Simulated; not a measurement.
Results of a calculation; reference values are marked as such.
Problem. Code: a radial shooting solver on a logarithmic mesh with Libxc functionals. Model: scalar-relativistic Kohn-Sham, BLYP, spin-polarised, spherical densities, finite nucleus; open shells are filled with parallel spins first (spin-orbit coupling, left out, can overturn this in heavy ions); Fermi nuclear charge, rms radius of each element as measured or else 0.836 A^(1/3) + 0.57 fm. Each species is in its NIST ground configuration. Rank Cr4+, W4+, Sg4+, Mo4+ by radius at which the density is 0.001 e/bohr^3 (bohr), largest first.

Solution. Sg4+ 3.36, W4+ 3.15, Mo4+ 3.04, Cr4+ 2.54.

Cost: 8 timed runs behind this took 0.16 to 0.39 s of wall time each (median 0.26 s), on one thread (processor not recorded).
